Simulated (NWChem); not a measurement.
BH3OF2; SMILES of its parts FBF.O

```xyz
7

B     -0.4761     0.3079     0.0000
H     -1.6927     0.2519     0.0000
F      0.1539     0.7002     1.1519
F      0.1539     0.7002    -1.1519
O      0.0105    -1.4351     0.0000
H      0.6097    -1.4568     0.7769
H      0.6097    -1.4568    -0.7769
```
Atoms are numbered in this order, from 1.

Computed with NWChem. Pople sets run with spherical d functions. All runs use the structure optimised with PBE-D3(BJ)/def2-SVP. Vertical excitations in the gas phase; the lowest state need not have the same character in each row.

Among these, which level gives the highest value of “lowest excitation, singlet (eV)”?
(A) CAM-B3LYP/6-31+G*, full TDDFT
(B) B3LYP/6-31+G*, full TDDFT
(C) PBE/6-31+G*, full TDDFT
(D) LDA (Slater exchange, VWN5)/6-31+G*, full TDDFT

A, CAM-B3LYP/6-31+G*, full TDDFT. Values: LDA (Slater exchange, VWN5)/6-31+G*, full TDDFT 6.54; PBE/6-31+G*, full TDDFT 6.54; B3LYP/6-31+G*, full TDDFT 7.44; CAM-B3LYP/6-31+G*, full TDDFT 8.12
